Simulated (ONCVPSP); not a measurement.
Hardness and transferability of assorted potentials

Generated with ld1.x 7.5 (TM, RRKJ, ultrasoft, PAW), atompaw 4.2 or ONCVPSP 4.0.1. The cutoff is in Ry: for ld1.x and atompaw files where the sum of valence levels is converged to 10 mRy in a Bessel basis, for ONCV files where the hardest occupied wave has 1 mHa per electron of residual kinetic energy. The error is the largest all-electron minus pseudo excitation energy over each file’s own four to seven test configurations (ionisations up to +4, promotions, holes and added fractions of an electron), all of which were solved. The labels leave out finer settings (local radius, basis sizes, second energies), which also bear on the numbers. Spin-polarised tests are not counted. The rows are a selection from randomly drawn settings: files with unsolved tests, undetermined cutoffs or missed reference levels are left out.

A true bound ghost makes a file unfit for plane-wave use even where its test errors are small: the radial tests pick states by their node count and pass the ghost by.

```csv
element,potential,cutoff (Ry),largest error (meV),bound ghosts
Ar,"ONCV, PBEsol, scalar-relativistic, rc 1.15/1.10/1.20 (spd), local smoothed, core correction yes, reference 3s2 3p4, qcut 6.4/7.8/7.6, projectors 1/2/1",39,+83,none
Cs,"ONCV, PBE, scalar-relativistic, rc 2.55/3.25/3.30 (spd), local smoothed, core correction yes, reference 5s2 5p6 6s1, qcut 4.5/4.6/2.5, projectors 2/2/2",14,-51,d
Hf,"ONCV, PBE, scalar-relativistic, rc 1.90/1.65/3.30/3.35 (spdf), local smoothed, core correction yes, reference 5s2 5p6 5d3 6s1, qcut 7.5/7.5/4/3.6, projectors 2/2/2/1",41,+24,none
Ta,"ONCV, PBEsol, scalar-relativistic, rc 1.90/1.90/1.90 (spd), local smoothed, core correction no, reference 5s2 5p6 5d3 6s1.5 6p0.5, qcut 7.9/5.9/4.5, projectors 3/2/2",38,-367,none
Bi,"ONCV, PBEsol, scalar-relativistic, rc 2.00/2.15/1.80 (spd), local smoothed, core correction no, reference 5d10 6s2 6p2.5, qcut 3.3/4.6/10.2, projectors 1/2/2",56,-99,none
Th,"ONCV, PBE, fully relativistic, rc 2.45/2.55/1.55/2.70 (spdf), local smoothed, core correction yes, reference 5d10 6s2 6p6 6d2 7s2, qcut 6/6.5/11.7/4.5, projectors 2/2/2/1",83,-1.5,none
Pa,"ONCV, PBE, scalar-relativistic, rc 2.90/2.70/2.75/1.80 (spdf), local smoothed, core correction no, reference 5f2 6s2 6p6 6d1.5 7s1.5, qcut 4.9/4.1/3.2/7.8, projectors 2/1/1/2",63,-11,"s, p"
```

Q: Fill in the row for S: ONCV, PW91, scalar-relativistic, rc 1.35/1.65 (sp), local smoothed, core correction yes, reference 3s2 3p2, qcut 4.5/5.1, projectors 2/2.

A: cutoff 45 Ry, largest error +81 meV, bound ghosts: none.

Q: Fill in the row for Ru: ONCV, LDA (Perdew-Zunger), scalar-relativistic, rc 1.45/1.70/1.80 (spd), local smoothed, core correction yes, reference 4s2 4p6 4d7, qcut 10/7/8.3, projectors 2/1/3.

A: cutoff 63 Ry, largest error +98 meV, bound ghosts: none.

Time and hardware: 9 timed runs behind this took 2.2 to 9.6 s of wall time each (median 3.8 s), on one thread (processor not recorded).
